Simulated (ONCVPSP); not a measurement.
# PBE ONCV dataset for Re (Z = 75), fully relativistic all-electron reference.

- Element: Re
- Generator: ONCVPSP 4.0.1
- Type: optimised norm-conserving Vanderbilt (ONCV)
- Functional: PBE
- Relativity: fully relativistic
- Frozen core: [Kr] 4d10 4f14
- Valence charge: 15
- Reference configuration: 5s2 5p6 5d5 6s2
- Partial waves: 5s+6s: rc 1.70 bohr, ncon 4, nbas 8, qcut 9.4 1/bohr, 2 projectors; 5p: rc 1.30 bohr, ncon 3, nbas 6, qcut 6.4 1/bohr, 2 projectors, debl 1.4 Ha; 5d: rc 2.10 bohr, ncon 5, nbas 9, qcut 7.9 1/bohr, 2 projectors, debl 0.4 Ha
- Local potential: polynomial inside 1.10 bohr (lpopt 5, dvloc0 4 Ha)
- Core correction: Teter function, fcfact 2.75, rcfact 1.8

Open shells are filled in proportion to 2j + 1.

In the p channel the program set the typed energies aside and used -1.615, 0.250 Ha (j = l + 1/2; the other j can differ).

All-electron outer shells of the reference configuration (PBE, scalar-relativistic, ld1.x):

```tsv
shell	level (eV)	outermost node (bohr)	outermost maximum (bohr)
5s	-85.25	0.52	0.93
5p	-47.01	0.56	1.06
4f	-42.31	–	0.41
6s	-5.94	1.24	2.57
5d	-5.37	0.62	1.41
```

Results:

```
Cutoffs needed             : 45 Ha and 92 Ha (the cutoffs (Ha) at which the residual kinetic energy of the hardest occupied pseudo-wave falls to 1 and 0.1 mHa per electron)
Ghost test                 : no bound ghost flagged; GHOST(+) flagged for s at 206.0 eV
Largest excitation error   : -70 meV (all-electron minus pseudo) for 5s2 5p6 5d4 6s0, out of 4 test configurations
rms error of d²Exc/dni dnj : 8.75 mHa without and 1.66 mHa with the model core
```

Generation and tests took about 7.4 s on one core of a shared server CPU.
